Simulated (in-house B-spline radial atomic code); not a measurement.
## Ionising Rn7+ with different functionals

Computed with an all-electron radial atomic-structure program (B-spline basis): four-component Dirac-Coulomb Hamiltonian, Fermi nucleus of rms radius 5.6915 fm, spin-restricted, spherical fractional occupations for the functionals. The ionisation energy is the difference of two self-consistent energies, [Xe] 4f14 5d10 6s1 → [Xe] 4f14 5d10, without Breit or QED terms; ε is the level of the shell that loses the electron (mean over j).

Hybrids are left out here: with spherical fractional occupations of an open shell their exact exchange keeps a self-interaction that integer-occupation calculations don't have.

```tsv
method	rung	ΔSCF (eV)	-ε(6s) (eV)
LDA VWN5	LDA	?	?
relativistic LDA	LDA	105.36	98.67
LDA PW92	LDA	?	?
LDA exchange-only	LDA	104.03	97.31
PBE	GGA	105.02	98.27
PBEsol	GGA	105.00	98.30
BLYP	GGA	105.25	98.43
RPBE	GGA	104.82	98.04
PW91	GGA	105.18	98.41
BP86	GGA	104.99	98.37
AM05	GGA	104.98	98.31
OLYP	GGA	104.92	98.06
```

Problem. What does LDA VWN5 give?

Solution. ΔSCF 105.60 eV, and -ε(6s) = 98.89 eV.

Problem. What does LDA PW92 give?

Solution. ΔSCF 105.59 eV, and -ε(6s) = 98.88 eV.

Problem. How do they compare with the NIST value?

Solution. NIST lists 102 eV ± 2.1 (tabulated theory, ground level to ground level). Errors run from +2.03 to +3.60 eV; all lie within about twice that uncertainty, so the table can't rank the methods.

Run times: 12 timed runs behind this took 1.8 to 2.1 s of wall time each (median 1.8 s), on one thread (processor not recorded).
